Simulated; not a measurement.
`B/N=C(/O)[SiH3]` + arsine → `[SiH3][AsH2]` + `BN=CO` at 400 K and 1 bar (ligand exchange at the Si–C bond).

Calculated with an electronic-structure code (gas phase, PBE0-D4/def2-TZVP geometries, no zero-point term in ΔE). CCSD(T)/CBS is the MP2 limit (def2-TZVPP, def2-QZVPP) plus CCSD(T) − MP2 in def2-TZVPP, frozen cores. For As outer-core shells are correlated without core-valence functions, which leaves a few kJ/mol of doubt a bond. Scalar relativity is left out up to krypton. One conformer a species, not always the lowest.

```csv
species,CCSD(T)/CBS energy (Eh),H − E (kJ/mol),S (J/(mol·K))
`B/N=C(/O)[SiH3]`,-485.40570,223.1,383.0
`[AsH3]`,-2236.79077,72.0,234.9
`[SiH3][AsH2]`,-2527.08228,128.9,317.0
`BN=CO`,-195.12883,174.3,310.6
```

H − E and S are ideal-gas, rigid-rotor, harmonic terms from PBE0-D4/def2-TZVP, for one conformer and one mirror image of each species. 1 Eh = 2625.50 kJ/mol, R = 8.31446 J/(mol·K).

Task: By hand: ΔE, ΔH, ΔS and ΔG.

Result: ΔE = (-2527.08228) + (-195.12883) − (-485.40570) − (-2236.79077) = -0.01464 Eh = -38.4 kJ/mol. Δ(H − E) = 128.9 + 174.3 − 223.1 − 72.0 = 8.1, so ΔH = -30.3 kJ/mol. ΔS = 317.0 + 310.6 − 383.0 − 234.9 = 9.7 J/(mol·K). ΔG = -30.3 − 400 × (9.7)/1000 = -34.2 kJ/mol.

Task: By hand: the equilibrium constant, and the temperature at which ΔG would vanish if ΔH and ΔS stayed fixed.

Result: log₁₀ K = −ΔG/(RT ln 10) = 4.5. ΔH and −TΔS have one sign here, so there is no such temperature.

The number of gas molecules stays the same, so ΔS is small and ΔH decides. A doubt of 5 kJ/mol in ΔE shifts log₁₀ K by 0.7 here. Other conformers and mirror images would add mixing entropy, several J/(mol·K) or more a flexible species. These are equilibria of isolated gas molecules and say nothing of rates. Largest T1 diagnostic: 0.015 (customary marks: 0.02 for closed shells, 0.045 for open ones).

ΔS is within the doubt of such terms, so its sign, and with it that verdict, could turn.

Wall times of runs on species here (4 to 11 atoms): PBE0-D4/def2-TZVPP single point (4 runs), 0.35 to 3.5 s each on 2 to 4 threads; PBE0-D4/def2-TZVP relaxation (4 runs), 1.4 to 47 s each on 2 to 4 threads; MP2/def2-QZVPP single point (3 runs), 6.5 to 26 s each on 2 to 4 threads; CCSD(T)/def2-TZVPP single point (4 runs), 0.95 s to 1.9 min each on 2 to 4 threads; PBE0-D4/def2-TZVP vibrational analysis (4 runs), 4.7 s to 2.2 min each on 2 to 4 threads; CCSD(T)/def2-QZVPP single point, 2.5 min on 2 threads. They ran on various Arm Neoverse processors (where recorded). Some hosts were shared, and the program was a development build.
